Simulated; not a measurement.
Species: Rb4+. Configuration: [Ar] 3d9 4s2 4p3 5s1 (not the ground configuration).

Calculated with a radial shooting solver on a logarithmic mesh with Libxc functionals: Dirac Kohn-Sham, LDA (Slater exchange, Perdew-Wang correlation), spin-unpolarised, spherical densities, finite nucleus; open shells fill j = l - 1/2 first; Fermi nuclear charge, rms radius 4.2036 fm.

Energy parts (hartree):
| part | energy |
|---|---|
| total | -2968.31365 |
| kinetic | 3052.53676 |
| electron-nucleus | -7084.92560 |
| Hartree | 1158.47632 |
| exchange-correlation | -94.40113 |

Orbitals (lengths in bohr, moments of r in powers of bohr):
| orbital | occ. | eigenvalue (hartree) | <r^2> | <r^4> |
|---|---|---|---|---|
| 1s1/2 | 2 | -554.3707 | 0.002192 | 0.00001240 |
| 2s1/2 | 2 | -76.67062 | 0.03731 | 0.002406 |
| 2p1/2 | 2 | -69.88002 | 0.02848 | 0.001634 |
| 2p3/2 | 4 | -67.65025 | 0.02990 | 0.001783 |
| 3s1/2 | 2 | -13.67732 | 0.2945 | 0.1358 |
| 3p1/2 | 2 | -11.24187 | 0.2984 | 0.1475 |
| 3p3/2 | 4 | -10.89639 | 0.3102 | 0.1592 |
| 3d3/2 | 4 | -6.62761 | 0.3121 | 0.1951 |
| 3d5/2 | 5 | -6.56733 | 0.3162 | 0.2000 |
| 4s1/2 | 2 | -3.23161 | 1.919 | 5.446 |
| 4p1/2 | 2 | -2.56455 | 2.294 | 7.979 |
| 4p3/2 | 1 | -2.51365 | 2.368 | 8.487 |
| 4d3/2 | 0 | -1.52044 | 3.798 | 23.02 |
| 4d5/2 | 0 | -1.51425 | 3.829 | 23.38 |
| 5s1/2 | 1 | -1.23537 | 8.934 | 110.7 |
| 5p1/2 | 0 | -1.03225 | 10.97 | 167.5 |
| 5p3/2 | 0 | -1.01944 | 11.22 | 174.9 |

The highest occupied level is 5s1/2 at -33.616 eV. The configuration is held as typed, so some empty levels lie below it. The electron density at the nucleus is 5.475e+04 e/bohr^3. The density falls to 0.001 e/bohr^3 at r = 3.91 bohr. Summed over all electrons, <r^2> = 25.24 bohr^2, which gives a Langevin (diamagnetic) susceptibility term of -20 x 10^-6 cm^3/mol.

Cost: the run behind this took 0.1 s of wall time on one thread (processor not recorded).
